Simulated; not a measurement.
Tm IV, 66 electrons, occupied as [Kr] 4d10 4f12 5p6 6p2 (not the ground configuration). All-electron calculation, scalar-relativistic Kohn-Sham, OLYP, spin-unpolarised, spherical densities, finite nucleus; Fermi nuclear charge, rms radius 5.2256 fm. Program: a radial shooting solver on a logarithmic mesh with Libxc functionals.

Normalised radial functions P(r) = r R(r), r in bohr:

```
   r/bohr * 4s (the largest magnitude, 1.67, reaches the edge; | marks zero)
 0.000849                             | *
 0.001151                             | *
 0.001559                             |  *
 0.002096                             |   *
 0.002841                             |   *
 0.003851                             |    *
 0.005219                             |     *
 0.007073                             |      *
 0.009509                             |      *
  0.01289                             |     *
  0.01747                             |   *
  0.02367                             *
  0.03208                        *    |
  0.04313                    *        |
  0.05845                  *          |
  0.07922                       *     |
   0.1074                             |   *
   0.1455                             |             *
   0.1956                             |             *
   0.2651                            *|
   0.3593        *                    |
    0.487  *                          |
     0.66           *                 |
   0.8945                      *      |
    1.203                           * |
     1.63                             *
    2.209                             *
    2.994                             *
    4.057                             *
    5.455                             *
    7.393                             *
    10.02                             *
```

4s: eigenvalue -494.71 eV, 3 radial nodes at r = 0.0241, 0.0967, 0.260 bohr, <r> = 0.498 bohr, 90 % of the charge inside 0.715 bohr.

Time and hardware: the run behind this needed 0.18 s of wall time on one thread (processor not recorded).
